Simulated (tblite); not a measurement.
CH3, charge +1, singlet, geometry from GFN2-xTB (a state made from the parent by changing its charge); GFN1-xTB in tblite.

tblite was given this input:
```
$ tblite run mol.xyz --method gfn1 --charge 1 --spin 0 --etemp 2000 --json tblite.json --no-restart

# file mol.xyz
4

C      0.00000000     0.00000000     0.00000000
H      1.08014530    -0.22160089     0.00160170
H     -0.73197963    -0.82463006    -0.00380554
H     -0.34816567     1.04623095     0.00220384
```

Question: What does tblite print? Leave out banner, timings and long lists.

Answer: 
```
xTB calculator
 | screened Coulomb repulsion
 | Coulomb electrostatics
 |  * isotropic Klopman-Ohno-Mataga-Nishimoto electrostatics
 |  * onsite third-order electrostatics
 | DFT-D3(BJ) dispersion correction

halogen bonding energy    0.0000000000000E+00 Eh
repulsion energy          4.5057920564276E-02 Eh
dispersion energy        -3.2409804017267E-04 Eh
number of electrons       6.0000000000000E+00 e
integral cutoff           1.9731147476801E+01 bohr

------------------------------------------------------------
  cycle        total energy    energy error   density error
------------------------------------------------------------
      1     -3.062667318440  -3.1074011E+00   2.7080216E-01
      2     -3.066647036515  -3.9797181E-03   1.6128233E-01
      3     -3.066682233012  -3.5196497E-05   3.0747980E-02
      4     -3.066755170228  -7.2937217E-05   8.2734168E-04
      5     -3.066755490352  -3.2012347E-07   7.7078045E-06
------------------------------------------------------------

electronic energy        -3.1114893128759E+00 Eh
total energy             -3.0667554903518E+00 Eh

Post processing:
 | Mayer-Wiberg bond orders

[Info] JSON dump of results written to 'tblite.json'
```
